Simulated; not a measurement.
## Nudged elastic band run: BClFH$_{4}$N

input.yaml

```yaml
crystal:
  periodic: [false, false, false]
  atoms:
    - { symbol: B, position_ang: [0.011208, -0.16702, 0.161048] }
    - { symbol: F, position_ang: [0.214784, 0.639683, 1.253955] }
    - { symbol: H, position_ang: [0.955779, -0.281982, -0.596804] }
    - { symbol: Cl, position_ang: [-1.598717, 0.170594, -0.717495] }
    - { symbol: "N", position_ang: [-0.239888, -1.670036, 0.810102] }
    - { symbol: H, position_ang: [-0.402685, -2.358275, 0.071377] }
    - { symbol: H, position_ang: [0.561137, -1.96911, 1.374101] }
    - { symbol: H, position_ang: [-1.073417, -1.643354, 1.406614] }
basis:
  gaussian: { orbitals: def2-SVP }
hamiltonian:
  xc: b3lyp
  dispersion: d4
neb:
  order_check: false
  images: 7
  f_tol: 0.03
  max_iterations: 60
  final_atoms:
    - { symbol: B, position_ang: [-0.01256009, -0.62591499, -0.39141153] }
    - { symbol: F, position_ang: [-0.43776583, 0.27771745, 2.34101406] }
    - { symbol: H, position_ang: [1.03291304, -0.05637277, -0.52493078] }
    - { symbol: Cl, position_ang: [-1.44614723, -0.063673, -1.25271501] }
    - { symbol: "N", position_ang: [-0.10904965, -1.75051822, 0.45057879] }
    - { symbol: H, position_ang: [-0.93943154, -2.33636179, 0.47125464] }
    - { symbol: H, position_ang: [0.72406839, -2.20184926, 0.81571186] }
    - { symbol: H, position_ang: [-0.3838261, -0.52252743, 1.85339597] }
  initial_path:
    images:
      - { positions_ang: [[0.011208, -0.16702, 0.161048], [0.214784, 0.639683, 1.253955], [0.955779, -0.281982, -0.596804], [-1.598717, 0.170594, -0.717495], [-0.239888, -1.670036, 0.810102], [-0.402685, -2.358275, 0.071377], [0.561137, -1.96911, 1.374101], [-1.073417, -1.643354, 1.406614]] }
      - { positions_ang: [[0.00525941, -0.1295781, 0.11160711], [0.16799605, 0.49032982, 1.34840092], [0.96765538, -0.22098252, -0.61160676], [-1.61036648, 0.11515973, -0.76987394], [-0.23818416, -1.68629351, 0.76100733], [-0.46776028, -2.38961153, 0.0531797], [0.43843961, -1.96951377, 1.43098323], [-0.83483853, -1.48901012, 1.43920041]] }
      - { positions_ang: [[-0.00068917, -0.09213621, 0.06216622], [0.1212081, 0.34097664, 1.44284683], [0.97953175, -0.15998304, -0.62640952], [-1.62201595, 0.05972545, -0.82225288], [-0.23648033, -1.70255103, 0.71191267], [-0.53283556, -2.42094806, 0.0349824], [0.31574223, -1.96991753, 1.48786547], [-0.59626006, -1.33466623, 1.47178682]] }
      - { positions_ang: [[-0.00663776, -0.05469431, 0.01272532], [0.07442014, 0.19162346, 1.53729275], [0.99140813, -0.09898356, -0.64121229], [-1.63366543, 0.00429118, -0.87463182], [-0.23477649, -1.71880854, 0.662818], [-0.59791084, -2.45228459, 0.0167851], [0.19304484, -1.9703213, 1.5447477], [-0.35768159, -1.18032235, 1.50437323]] }
      - { positions_ang: [[-0.01258635, -0.01725242, -0.03671557], [0.02763219, 0.04227028, 1.63173866], [1.00328451, -0.03798408, -0.65601505], [-1.64531491, -0.05114309, -0.92701076], [-0.23307265, -1.73506605, 0.61372334], [-0.66298612, -2.48362112, -0.0014122], [0.07034745, -1.97072506, 1.60162994], [-0.11910312, -1.02597846, 1.53695963]] }
      - { positions_ang: [[-0.01257978, -0.16941806, -0.12538956], [-0.08871731, 0.10113207, 1.80905751], [1.01069164, -0.04258125, -0.62324398], [-1.59552299, -0.05427557, -1.00843682], [-0.2020669, -1.73892909, 0.5729372], [-0.73209748, -2.44680629, 0.11675451], [0.23377769, -2.02850611, 1.40515042], [-0.18528387, -0.90011571, 1.61606872]] }
      - { positions_ang: [[-0.01257322, -0.3215837, -0.21406355], [-0.20506682, 0.15999387, 1.98637636], [1.01809878, -0.04717842, -0.59047291], [-1.54573107, -0.05740804, -1.08986288], [-0.17106115, -1.74279213, 0.53215106], [-0.80120883, -2.40999146, 0.23492122], [0.39720792, -2.08628716, 1.2086709], [-0.25146461, -0.77425295, 1.6951778]] }
      - { positions_ang: [[-0.01256665, -0.47374934, -0.30273754], [-0.32141632, 0.21885566, 2.16369521], [1.02550591, -0.0517756, -0.55770185], [-1.49593915, -0.06054052, -1.17128895], [-0.1400554, -1.74665518, 0.49136493], [-0.87032019, -2.37317662, 0.35308793], [0.56063815, -2.14406821, 1.01219138], [-0.31764535, -0.64839019, 1.77428689]] }
      - { positions_ang: [[-0.01256009, -0.62591499, -0.39141153], [-0.43776583, 0.27771745, 2.34101406], [1.03291304, -0.05637277, -0.52493078], [-1.44614723, -0.063673, -1.25271501], [-0.10904965, -1.75051822, 0.45057879], [-0.93943154, -2.33636179, 0.47125464], [0.72406839, -2.20184926, 0.81571186], [-0.3838261, -0.52252743, 1.85339597]] }
```

Run as:

```bash
$ dft run input.yaml --threads 1 --pin off --max-ram 2048MiB --backend cpu --events-out ev --progress --plain --runs-dir out
```

Output, in part (warnings, iteration lines, the closing report on the highest movable image, with atoms numbered from 0):

```
NEB end point (image 0): max|allowed force component| = 4.956e-3 eV/Å (the criterion of neb.relax_end_points is 1.000e-2)
NEB end point (image 8): max|allowed force component| = 2.092e-2 eV/Å (the criterion of neb.relax_end_points is 1.000e-2)
NEB iter   1: max|band force component| = 6.224e0 eV/Å  barrier→ = 5.9000 eV  barrier← = 4.8371 eV  Δτ_max = 0.1960 Å  (231 SCF iters)
NEB iter   2: max|band force component| = 3.112e0 eV/Å  barrier→ = 3.9273 eV  barrier← = 2.8645 eV  Δτ_max = 0.1985 Å  (213 SCF iters)
NEB iter   3: max|band force component| = 2.769e0 eV/Å  barrier→ = 2.6680 eV  barrier← = 1.6051 eV  Δτ_max = 0.1476 Å  (197 SCF iters)
NEB iter   4: max|band force component| = 2.179e0 eV/Å  barrier→ = 1.9852 eV  barrier← = 0.9223 eV  Δτ_max = 0.1788 Å  (197 SCF iters)
NEB iter   5: max|band force component| = 2.219e0 eV/Å  barrier→ = 1.6717 eV  barrier← = 0.6089 eV  Δτ_max = 0.0935 Å  (203 SCF iters)
NEB iter   6: max|band force component| = 1.675e0 eV/Å  barrier→ = 1.5573 eV  barrier← = 0.4945 eV  Δτ_max = 0.1850 Å  (202 SCF iters)
NEB iter   7: max|band force component| = 1.231e0 eV/Å  barrier→ = 1.4448 eV  barrier← = 0.3819 eV  Δτ_max = 0.1862 Å  (199 SCF iters)
NEB iter   8: max|band force component| = 8.353e-1 eV/Å  barrier→ = 1.4330 eV  barrier← = 0.3701 eV  Δτ_max = 0.0933 Å  (198 SCF iters)
NEB iter   9: max|band force component| = 5.541e-1 eV/Å  barrier→ = 1.4108 eV  barrier← = 0.3480 eV  CI = image 6  Δτ_max = 0.1880 Å  (202 SCF iters)
NEB iter  10: max|band force component| = 5.039e-1 eV/Å  barrier→ = 1.5705 eV  barrier← = 0.5077 eV  CI = image 6  Δτ_max = 0.1147 Å  (193 SCF iters)
NEB iter  11: max|band force component| = 7.754e-1 eV/Å  barrier→ = 1.5799 eV  barrier← = 0.5170 eV  CI = image 6  Δτ_max = 0.0580 Å  (187 SCF iters)
NEB iter  12: max|band force component| = 2.004e-1 eV/Å  barrier→ = 1.5534 eV  barrier← = 0.4906 eV  CI = image 6  Δτ_max = 0.0273 Å  (181 SCF iters)
NEB iter  13: max|band force component| = 1.070e-1 eV/Å  barrier→ = 1.5457 eV  barrier← = 0.4828 eV  CI = image 6  Δτ_max = 0.0134 Å  (165 SCF iters)
NEB iter  14: max|band force component| = 6.380e-2 eV/Å  barrier→ = 1.5448 eV  barrier← = 0.4819 eV  CI = image 6  Δτ_max = 0.0083 Å  (159 SCF iters)
NEB iter  15: max|band force component| = 3.539e-2 eV/Å  barrier→ = 1.5443 eV  barrier← = 0.4815 eV  CI = image 6  Δτ_max = 0.0126 Å  (141 SCF iters)
NEB iter  16: max|band force component| = 4.109e-2 eV/Å  barrier→ = 1.5441 eV  barrier← = 0.4812 eV  CI = image 6  Δτ_max = 0.0040 Å  (153 SCF iters)
NEB iter  17: max|band force component| = 1.164e-2 eV/Å  barrier→ = 1.5440 eV  barrier← = 0.4812 eV  CI = image 6  Δτ_max = 0.0000 Å  (321 SCF iters)
Total energy: -17465.94352846 eV, -641.8615858291 hartree
Atom 0 at    -0.053282    -0.422205    -0.015107 Å, force     0.007794     0.001692     0.004342 eV/Å
Atom 1 at    -0.358208     0.314549     1.583398 Å, force    -0.001048    -0.001322    -0.003273 eV/Å
Atom 2 at     1.037440    -0.018952    -0.307998 Å, force    -0.000250    -0.000844    -0.000045 eV/Å
Atom 3 at    -1.444357     0.001503    -1.061591 Å, force    -0.002974     0.000879    -0.000736 eV/Å
Atom 4 at    -0.151533    -1.751640     0.694140 Å, force    -0.009295    -0.003926    -0.000315 eV/Å
Atom 5 at    -0.949123    -2.335373     0.447359 Å, force     0.001464    -0.001496     0.000303 eV/Å
Atom 6 at     0.700052    -2.306539     0.747542 Å, force     0.002347     0.003660    -0.001057 eV/Å
Atom 7 at    -0.352786    -0.760843     1.675156 Å, force     0.001962     0.001358     0.000780 eV/Å
Dipole moment:     0.172314    -0.728630     0.211564 e Å
```

It converged. A vibrational analysis at the climbing image gives one clearly imaginary mode, 740i cm⁻¹: a first-order saddle point. The orbitals stay closed-shell, which can raise the energy where a bond breaks towards radicals; this wasn't checked here.

Final band (atoms are numbered from 1 in the order of the input):

```
image  path coordinate (Å)  energy (kJ/mol)  B1–F2 (Å)  N5–H8 (Å)  F2–H8 (Å)
    0                 0.00              0.0       1.37       1.03       2.63
    1                 0.40              0.9       1.37       1.03       2.51
    2                 0.81              3.0       1.37       1.02       2.41
    3                 1.21              4.7       1.38       1.02       2.34
    4                 1.62             15.3       1.40       1.03       1.97
    5                 2.02             79.1       1.52       1.11       1.47
    6                 2.43            149.0       1.79       1.41       1.08
    7                 2.96            113.5       2.39       1.77       0.95
    8                 3.50            102.5       2.91       1.88       0.94
```

The run took 4.7 min on 1 thread of Arm Neoverse V2 (shared host), peak memory 0.16 GiB.
